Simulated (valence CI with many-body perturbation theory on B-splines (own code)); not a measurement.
# Ds CIV: calculated level list

Calculated by valence CI with perturbative core correlation (CI+MBPT): five valence electrons over a frozen Dirac-Fock core [He], radial functions for each j: 9 s, 9 p, 8 d, 6 f, 3 g, 1 h, with the one-electron correlation potential Σ1 (screened to all orders), the two-electron term Σ2, the three-electron term Σ3, Breit, model QED; selected single and double excitations, second order for the rest, scaled by the run's own slope (own B-spline code, finite nucleus).

The last digits are not significant, and no measured levels were compared; by estimate large intervals hold to a few tenths of a per cent, small ones and those within an open d or f shell to about a per cent. Among the levels kept, up to 2400 cm⁻¹ of a level comes from second order outside the variational space, and about a tenth of that is noise between levels of different J, which matters for small intervals.

Levels 1 to 41 of 41, with energies above the lowest level, (2s^2 2p1/2^2 2p3/2) J=3/2. "Leading %" is the weight of the configuration and term that name the level; weights of strongly mixed levels are sums over their largest components and can fall short, so below about 35 % the name and the second component can differ from the true leading terms, or belong to a minority configuration. In the jj column 3d3/2^4 stands for four electrons in 3d with j = 3/2.

| No. | Configuration | Term | J | E (eV) | Leading % | Leading jj | g |
| --- | --- | --- | --- | --- | --- | --- | --- |
| 1 | 2s2 2p3 | 2P° | 3/2 | 0 | 50 | 2s^2 2p1/2^2 2p3/2 (100 %) | 1.254 |
| 2 | 2s2 2p3 | 4S° | 3/2 | 10053 | 56 | 2s^2 2p1/2 2p3/2^2 (100 %) | 1.395 |
| 3 | 2s2 2p3 | 2D° | 5/2 | 10066 | 100 | 2s^2 2p1/2 2p3/2^2 (100 %) | 1.107 |
| 4 | 2s2 2p3 | 2P° | 1/2 | 10177 | 100 | 2s^2 2p1/2 2p3/2^2 (100 %) | 0.531 |
| 5 | 2s 2p4 | 4P | 5/2 | 10677 | 67 | 2s 2p1/2^2 2p3/2^2 (100 %) | 1.379 |
| 6 | 2s 2p4 | 2S | 1/2 | 10873 | 66 | 2s 2p1/2^2 2p3/2^2 (100 %) | 1.882 |
| 7 | 2s 2p4 | 2P | 3/2 | 10877 | 55 | 2s 2p1/2^2 2p3/2^2 (100 %) | 1.127 |
| 8 | 2s2 2p2 3s | 4P | 1/2 | 18473 | 45 | 2s^2 2p1/2^2 3s (100 %) | 1.951 |
| 9 | 2s2 2p2 3p | 2P° | 1/2 | 18663 | 48 | 2s^2 2p1/2^2 3p1/2 (100 %) | 0.610 |
| 10 | 2s2 2p3 | 2P° | 3/2 | 20297 | 50 | 2s^2 2p3/2^3 (99 %) | 1.248 |
| 11 | 2s 2p4 | 4P | 3/2 | 20811 | 88 | 2s 2p1/2 2p3/2^3 (100 %) | 1.556 |
| 12 | 2s 2p4 | 2D | 5/2 | 20847 | 67 | 2s 2p1/2 2p3/2^3 (100 %) | 1.228 |
| 13 | 2s 2p4 | 2D | 3/2 | 20993 | 58 | 2s 2p1/2 2p3/2^3 (100 %) | 0.932 |
| 14 | 2s 2p4 | 2P | 1/2 | 20997 | 66 | 2s 2p1/2 2p3/2^3 (100 %) | 1.291 |
| 15 | 2s2 2p2 3p | 2P° | 3/2 | 21640 | 37 | 2s^2 2p1/2^2 3p3/2 (100 %) | 1.298 |
| 16 | 2p5 | 2P° | 3/2 | 21687 | 99 | 2p1/2^2 2p3/2^3 (99 %) | 1.251 |
| 17 | 2s2 2p2 3d | 2D | 3/2 | 21781 | 44 | 2s^2 2p1/2^2 3d3/2 (100 %) | 0.762 |
| 18 | 2s2 2p2 3d | 2D | 5/2 | 22390 | 38 | 2s^2 2p1/2^2 3d5/2 (100 %) | 1.167 |
| 19 | 2s2 2p2 4s | 4P | 1/2 | 28026 | 45 | 2s^2 2p1/2^2 4s (100 %) | 1.975 |
| 20 | 2s2 2p2 4p | 2P° | 1/2 | 28098 | 48 | 2s^2 2p1/2^2 4p1/2 (100 %) | 0.636 |
| 21 | 2s2 2p2 3s | 4P | 3/2 | 28580 | 88 | 2s^2 2p1/2 2p3/2 3s (100 %) | 1.613 |
| 22 | 2s2 2p2 3s | 2D | 5/2 | 28590 | 66 | 2s^2 2p1/2 2p3/2 3s (100 %) | 1.248 |
| 23 | 2s2 2p2 3s | 2P | 1/2 | 28598 | 67 | 2s^2 2p1/2 2p3/2 3s (100 %) | 1.256 |
| 24 | 2s2 2p2 3s | 2D | 3/2 | 28606 | 64 | 2s^2 2p1/2 2p3/2 3s (100 %) | 0.887 |
| 25 | 2s2 2p2 3p | 4P° | 1/2 | 28760 | 50 | 2s^2 2p1/2 2p3/2 3p1/2 (100 %) | 1.700 |
| 26 | 2s2 2p2 3p | 4D° | 3/2 | 28762 | 52 | 2s^2 2p1/2 2p3/2 3p1/2 (100 %) | 1.071 |
| 27 | 2s2 2p2 3p | 2F° | 5/2 | 28767 | 51 | 2s^2 2p1/2 2p3/2 3p1/2 (100 %) | 0.981 |
| 28 | 2s2 2p2 3p | 2P° | 3/2 | 28880 | 43 | 2s^2 2p1/2 2p3/2 3p1/2 (98 %) | 1.250 |
| 29 | 2s 2p3 3s | 4P° | 5/2 | 29139 | 50 | 2s 2p1/2^2 2p3/2 3s (100 %) | 1.520 |
| 30 | 2s 2p3 3s | 2P° | 3/2 | 29194 | 34 | 2s 2p1/2^2 2p3/2 3s (96 %) | 1.349 |
| 31 | 2s 2p3 3s | 2P° | 1/2 | 29316 | 44 | 2s 2p1/2^2 2p3/2 3s (100 %) | 0.803 |
| 32 | 2s2 2p2 4p | 2P° | 3/2 | 29329 | 34 | 2s^2 2p1/2^2 4p3/2 (94 %) | 1.320 |
| 33 | 2s 2p3 3p | 2D | 5/2 | 29338 | 28 | 2s 2p1/2^2 2p3/2 3p1/2 (100 %) | 1.253 |
| 34 | 2s 2p3 3s | 2P° | 3/2 | 29342 | 40 | 2s 2p1/2^2 2p3/2 3s (96 %) | 1.326 |
| 35 | 2s 2p3 3p | 4P | 3/2 | 29346 | 30 | 2s 2p1/2^2 2p3/2 3p1/2 (100 %) | 1.575 |
| 36 | 2s2 2p2 4d | 2D | 3/2 | 29378 | 44 | 2s^2 2p1/2^2 4d3/2 (99 %) | 0.780 |
| 37 | 2s 2p3 3p | 2P | 1/2 | 29502 | 37 | 2s 2p1/2^2 2p3/2 3p1/2 (100 %) | 1.247 |
| 38 | 2s 2p3 3p | 2D | 3/2 | 29503 | 36 | 2s 2p1/2^2 2p3/2 3p1/2 (99 %) | 0.927 |
| 39 | 2s2 2p2 4d | 2D | 5/2 | 29640 | 38 | 2s^2 2p1/2^2 4d5/2 (100 %) | 1.182 |
| 40 | 2s2 2p2 4f | 2F° | 5/2 | 29660 | 43 | 2s^2 2p1/2^2 4f5/2 (100 %) | 0.838 |
| 41 | 2s2 2p2 4f | 2F° | 7/2 | 29777 | 39 | 2s^2 2p1/2^2 4f7/2 (100 %) | 1.125 |

The ionisation energy to 2s2 2p2 3P_0 of the next ion comes out as 39060 eV (NIST: 39100 ± 500 eV (theoretical)). All 41 levels together are meant to be complete up to 30489 eV.

Run time: the run behind this took 18 s of wall time on one thread of Arm Neoverse V2. The host was shared with other jobs.
